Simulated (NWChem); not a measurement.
```csv
,SMILES,formula,geometry optimised at
A,C=C1OCC1=O,C4H4O2,B3LYP/6-31G* (spherical d)
B,OB(O)S,BH3SO2,PBE0/def2-SVP
C,[NH2][GeH]([NH2])[NH2],GeN3H7,PBE-D3(BJ)/def2-SVP
D,[OH][Pb][I],"PbHOI, singlet",PBE0/def2-SVP
```

**Question.** Rank by dipole moment, lowest first, as NWChem gives it at B3PW91/def2-SVP; def2 core potentials past Kr. Flexible species stand in one conformer each, which need not be the lowest.

**Answer.** A (1.12 D), C (1.38 D), B (3.73 D), D (5.10 D)
